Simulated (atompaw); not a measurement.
# An all-electron radial function and its pseudo partner (polonium)

Columns: radius, all-electron u(r) and pseudo u(r) of the 6s shell (level -16.91 eV) of polonium in the configuration [Xe] 4f14 5d10 6s2 6p4; PBE, scalar-relativistic, PAW (atompaw) scheme, atompaw 4.2.0.5.

```tsv
r (bohr)	all-electron	pseudo
0.085	-0.0781	0.0821
0.169	-0.0813	0.1624
0.254	0.2435	0.2420
0.338	0.2273	0.3182
0.423	-0.0133	0.3920
0.508	-0.2570	0.4619
0.592	-0.3960	0.5264
0.677	-0.4177	0.5867
0.762	-0.3445	0.6414
0.846	-0.2126	0.6898
0.931	-0.0502	0.7327
1.015	0.1164	0.7690
1.100	0.2756	0.7995
1.185	0.4168	0.8238
1.269	0.5344	0.8420
1.354	0.6303	0.8546
1.438	0.7031	0.8616
1.523	0.7563	0.8634
1.608	0.7915	0.8604
1.692	0.8110	0.8529
1.777	0.8179	0.8412
1.862	0.8142	0.8256
1.946	0.8020	0.8067
2.031	0.7829	0.7843
2.115	0.7590	0.7592
2.200	0.7308	0.7308
```

Problem. How many radial nodes do the two functions have?

Solution. The all-electron 6s function has n − l − 1 = 5 (the table is too coarse to show those close to the nucleus); the pseudo-wave has 0, since the states of the same l below it are removed with the core.

Problem. Where does each function peak?

Solution. Outermost all-electron maximum near 1.78 bohr, pseudo maximum near 1.52 bohr (to the table’s step).

Problem. Is the pseudo-wave norm-conserving?

Solution. No, it belongs to a PAW set: the norm inside the radius is not constrained, and the difference is carried by the augmentation charge.

The atompaw run behind this took 16 s on one thread (processor not recorded).
